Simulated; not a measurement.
Neutral lawrencium inside a hard spherical wall (all orbitals vanish at R), configuration held at [Rn] 5f14 7s2 7p1 and not refilled when levels cross. Calculated with a radial shooting solver on a logarithmic mesh with Libxc functionals: scalar-relativistic Kohn-Sham, PBEsol, spin-polarised, spherical densities, finite nucleus; open shells are filled with parallel spins first (spin-orbit coupling, left out, can overturn this in heavy ions); Fermi nuclear charge, rms radius 5.95 fm (estimated from 0.836 A^(1/3) + 0.57 fm). Eigenvalues in eV for spin up, with the zero of energy where the potential of the charges vanishes at infinity; a dash marks a level that is unbound or too diffuse for the functional's potential to be trusted. A positive occupied level is held by the wall or, in an anion where self-interaction has pushed it up, behind a barrier. The pressure on the wall is -dE/dV.

R (bohr)  E (hartree)  kinetic (hartree)    e(6p)    e(5f)   e(7s)  e(6d, empty)   e(7p)  e(6f, empty)  pressure (GPa)
free      -37483.4471          46587.248  -32.423  -14.349  -6.713        -3.086  -2.125             -               0
20        -37483.4471          46587.248  -32.422  -14.348  -6.713        -3.085  -2.124         1.059        < 0.0001
12        -37483.4458          46587.257  -32.324  -14.249  -6.639        -3.002  -2.040         2.624          0.0146
10        -37483.4417          46587.281  -32.130  -14.054  -6.502        -2.840  -1.837         3.724          0.0942
7         -37483.3879          46587.560  -30.886  -12.783  -5.583        -1.766  -0.149         7.919            2.45
3         -37479.0937          46604.463  -13.218    6.753  30.686        22.071  56.652        59.959            1740
2.5       -37473.3872          46626.127    1.354   21.711  69.773        43.506  108.97        96.321            6870
2         -37455.9107          46688.869   39.583   54.817  170.12        97.674  232.98        175.99           35800

Cost: 8 timed runs behind this needed 0.3 to 0.37 s of wall time each (median 0.34 s), on one thread (processor not recorded).
